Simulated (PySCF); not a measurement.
NO, charge -1, triplet, at a GFN2-xTB geometry (a state made from the parent by changing its charge; the spin is typed, not shown lowest); HF/aug-cc-pVDZ (PySCF).

The PySCF input:
```python
from pyscf import gto, scf

mol = gto.Mole()
mol.atom = '''
    N    -0.00000000   -0.00000000   -0.69049268
    O     0.00000000    0.00000000    0.60418109
'''
mol.basis = 'aug-cc-pvdz'
mol.charge = -1
mol.spin = 2
mol.verbose = 4
mol.symmetry = True
mol.build()

mf = scf.UHF(mol)
mf.kernel()
mf.analyze()
```

It wrote (shortened):

```
PySCF version 2.14.0

[INPUT] verbose = 4
[INPUT] num. atoms = 2
[INPUT] num. electrons = 16
[INPUT] charge = -1
[INPUT] spin (= nelec alpha-beta = 2S) = 2
[INPUT] symmetry True subgroup None
[INPUT] Mole.unit = angstrom
[INPUT] Symbol           X                Y                Z      unit          X                Y                Z       unit  Magmom
[...]
nuclear repulsion = 22.8891049607964
point group symmetry = Coov
symmetry origin: [ 0.00000000e+00  0.00000000e+00 -5.03926974e-09]
symmetry axis x: [1. 0. 0.]
symmetry axis y: [0. 1. 0.]
symmetry axis z: [0. 0. 1.]
num. orbitals of irrep A1 = 18
num. orbitals of irrep E1x = 10
num. orbitals of irrep E1y = 10
num. orbitals of irrep E2x = 4
num. orbitals of irrep E2y = 4
number of shells = 16
number of NR pGTOs = 70
number of NR cGTOs = 46
basis = aug-cc-pvdz
ecp = {}

******** <class 'pyscf.scf.uhf_symm.SymAdaptedUHF'> ********
method = SymAdaptedUHF
initial guess = minao
damping factor = 0
level_shift factor = 0
DIIS = <class 'pyscf.scf.diis.CDIIS'>
diis_start_cycle = 1
diis_space = 8
diis_damp = 0
SCF conv_tol = 1e-09
SCF conv_tol_grad = None
SCF max_cycles = 50
direct_scf = True
direct_scf_tol = 1e-13
number electrons alpha = 9  beta = 7
Freeze 0 electrons in irreps []
    16 free electrons in irreps A1 E1x E1y E2x E2y
Set gradient conv threshold to 3.16228e-05
init E= -128.893533166214

cycle= 1 E= -129.195730238244  delta_E= -0.302  |g|= 0.344  |ddm|= 1.26
cycle= 2 E= -129.221928741573  delta_E= -0.0262  |g|= 0.284  |ddm|= 0.398
cycle= 3 E= -129.253110300855  delta_E= -0.0312  |g|= 0.0524  |ddm|= 0.18
cycle= 4 E= -129.256478156091  delta_E= -0.00337  |g|= 0.019  |ddm|= 0.0942
cycle= 5 E= -129.257225834882  delta_E= -0.000748  |g|= 0.00656  |ddm|= 0.0613
cycle= 6 E= -129.257331357798  delta_E= -0.000106  |g|= 0.00207  |ddm|= 0.0305
cycle= 7 E= -129.2573388436  delta_E= -7.49e-06  |g|= 0.00109  |ddm|= 0.00538
cycle= 8 E= -129.257341286252  delta_E= -2.44e-06  |g|= 0.000558  |ddm|= 0.00267
cycle= 9 E= -129.25734215674  delta_E= -8.7e-07  |g|= 0.000233  |ddm|= 0.00193
cycle= 10 E= -129.257342297178  delta_E= -1.4e-07  |g|= 9.68e-05  |ddm|= 0.000755
cycle= 11 E= -129.257342323506  delta_E= -2.63e-08  |g|= 2.17e-05  |ddm|= 0.00041
cycle= 12 E= -129.257342324395  delta_E= -8.89e-10  |g|= 8.7e-06  |ddm|= 8.5e-05
Extra cycle  E= -129.25734232443  delta_E= -3.5e-11  |g|= 7.5e-06  |ddm|= 1.07e-05
converged SCF energy = -129.25734232443  <S^2> = 2.0535043  2S+1 = 3.03546
**** SCF Summaries ****
Total Energy =                        -129.257342324430226
Nuclear Repulsion Energy =              22.889104960796423
One-electron Energy =                 -227.842543949231299
Two-electron Energy =                   75.696096664004642
Two-electron Coulomb Energy =           90.658913513520076
DFT Exchange-Correlation Energy =      -14.962816849515434
TODO: total wave-function symmetry for Coov
alpha occupancy for each irrep:     A1  E1x  E1y  E2x  E2y
                                     5    2    2    0    0
beta  occupancy for each irrep:     A1  E1x  E1y  E2x  E2y
                                     5    1    1    0    0
**** MO energy ****
alpha MO #1 (A1 #1), energy= -20.3082360218061 occ= 1
alpha MO #2 (A1 #2), energy= -15.3540577743688 occ= 1
alpha MO #3 (A1 #3), energy= -1.15080680910684 occ= 1
alpha MO #4 (A1 #4), energy= -0.683589555841593 occ= 1
alpha MO #5 (E1x #1), energy= -0.362957116788436 occ= 1
alpha MO #6 (E1y #1), energy= -0.362957116788436 occ= 1
alpha MO #7 (A1 #5), energy= -0.303569383416158 occ= 1
alpha MO #8 (E1x #2), energy= -0.104485481079944 occ= 1
alpha MO #9 (E1y #2), energy= -0.104485481079944 occ= 1
alpha MO #10 (A1 #6), energy= 0.284528035759058 occ= 0
alpha MO #11 (A1 #7), energy= 0.332101117790127 occ= 0
alpha MO #12 (E1x #3), energy= 0.34899490397819 occ= 0
alpha MO #13 (E1y #3), energy= 0.34899490397819 occ= 0
alpha MO #14 (A1 #8), energy= 0.429399836897742 occ= 0
alpha MO #15 (E1x #4), energy= 0.440954724820595 occ= 0
[...]
alpha MO #30 (E1y #7), energy= 1.49250416422084 occ= 0
alpha MO #31 (A1 #13), energy= 1.55054428007044 occ= 0
alpha MO #32 (A1 #14), energy= 1.88151451025689 occ= 0
alpha MO #33 (E1x #8), energy= 1.93150276124006 occ= 0
alpha MO #34 (E1y #8), energy= 1.93150276124006 occ= 0
alpha MO #35 (A1 #15), energy= 2.31741542663496 occ= 0
alpha MO #36 (E2x #3), energy= 2.7016176011972 occ= 0
alpha MO #37 (E2y #3), energy= 2.7016176011972 occ= 0
alpha MO #38 (E1x #9), energy= 2.77874219407179 occ= 0
alpha MO #39 (E1y #9), energy= 2.77874219407179 occ= 0
alpha MO #40 (A1 #16), energy= 3.01432186951408 occ= 0
alpha MO #41 (A1 #17), energy= 3.57693803877845 occ= 0
alpha MO #42 (E2x #4), energy= 3.87280847619828 occ= 0
alpha MO #43 (E2y #4), energy= 3.87280847619828 occ= 0
alpha MO #44 (E1x #10), energy= 4.08961020368215 occ= 0
alpha MO #45 (E1y #10), energy= 4.08961020368215 occ= 0
alpha MO #46 (A1 #18), energy= 4.25581497925835 occ= 0
beta  MO #1 (A1 #1), energy= -20.2783466978711 occ= 1
beta  MO #2 (A1 #2), energy= -15.2993760371176 occ= 1
beta  MO #3 (A1 #3), energy= -1.05310756386412 occ= 1
beta  MO #4 (A1 #4), energy= -0.493418181151941 occ= 1
beta  MO #5 (A1 #5), energy= -0.238925954690422 occ= 1
beta  MO #6 (E1x #1), energy= -0.176034379966008 occ= 1
beta  MO #7 (E1y #1), energy= -0.176034379966008 occ= 1
beta  MO #8 (A1 #6), energy= 0.284171435548314 occ= 0
beta  MO #9 (E1x #2), energy= 0.327591290207023 occ= 0
beta  MO #10 (E1y #2), energy= 0.327591290207023 occ= 0
beta  MO #11 (A1 #7), energy= 0.342377735730615 occ= 0
beta  MO #12 (A1 #8), energy= 0.432612375619037 occ= 0
beta  MO #13 (E1x #3), energy= 0.434177736510904 occ= 0
beta  MO #14 (E1y #3), energy= 0.434177736510904 occ= 0
beta  MO #15 (E1x #4), energy= 0.539856247931674 occ= 0
beta  MO #16 (E1y #4), energy= 0.539856247931674 occ= 0
beta  MO #17 (A1 #9), energy= 0.630727382722576 occ= 0
beta  MO #18 (A1 #10), energy= 0.85990362291079 occ= 0
beta  MO #19 (E2x #1), energy= 0.948260249161009 occ= 0
beta  MO #20 (E2y #1), energy= 0.948260249161009 occ= 0
beta  MO #21 (E1x #5), energy= 1.10461245030274 occ= 0
beta  MO #22 (E1y #5), energy= 1.10461245030274 occ= 0
beta  MO #23 (A1 #11), energy= 1.15571381210928 occ= 0
beta  MO #24 (A1 #12), energy= 1.26459193662294 occ= 0
beta  MO #25 (E2x #2), energy= 1.38283203318976 occ= 0
beta  MO #26 (E2y #2), energy= 1.38283203318976 occ= 0
beta  MO #27 (E1x #6), energy= 1.4655702520556 occ= 0
beta  MO #28 (E1y #6), energy= 1.4655702520556 occ= 0
beta  MO #29 (E1x #7), energy= 1.54941786050836 occ= 0
beta  MO #30 (E1y #7), energy= 1.54941786050836 occ= 0
beta  MO #31 (A1 #13), energy= 1.56826806379621 occ= 0
beta  MO #32 (A1 #14), energy= 1.91439604571982 occ= 0
beta  MO #33 (E1x #8), energy= 1.98262723375945 occ= 0
beta  MO #34 (E1y #8), energy= 1.98262723375945 occ= 0
beta  MO #35 (A1 #15), energy= 2.34562147604936 occ= 0
beta  MO #36 (E2x #3), energy= 2.83742860223178 occ= 0
beta  MO #37 (E2y #3), energy= 2.83742860223178 occ= 0
beta  MO #38 (E1x #9), energy= 2.84556448036189 occ= 0
beta  MO #39 (E1y #9), energy= 2.84556448036189 occ= 0
beta  MO #40 (A1 #16), energy= 3.07728831898862 occ= 0
beta  MO #41 (A1 #17), energy= 3.59574596315988 occ= 0
beta  MO #42 (E2x #4), energy= 3.93785541297324 occ= 0
beta  MO #43 (E2y #4), energy= 3.93785541297324 occ= 0
beta  MO #44 (E1x #10), energy= 4.12985079381037 occ= 0
beta  MO #45 (E1y #10), energy= 4.12985079381037 occ= 0
beta  MO #46 (A1 #18), energy= 4.28682820927716 occ= 0
 ** Mulliken pop alpha/beta on meta-lowdin orthogonal AOs **
 ** Mulliken pop       alpha | beta **
In total             9.00000 | 7.00000
 ** Mulliken atomic charges   ( Nelec_alpha | Nelec_beta ) **
charge of  0N =     -0.34239  (     4.46169      2.88070 )
charge of  1O =     -0.65761  (     4.53831      4.11930 )

WARN: System has nonzero charge -1; the dipole moment is origin-dependent.
Location of origin: [0. 0. 0.]

Dipole moment(X, Y, Z, Debye):  0.00000,  0.00000,  0.02715
```
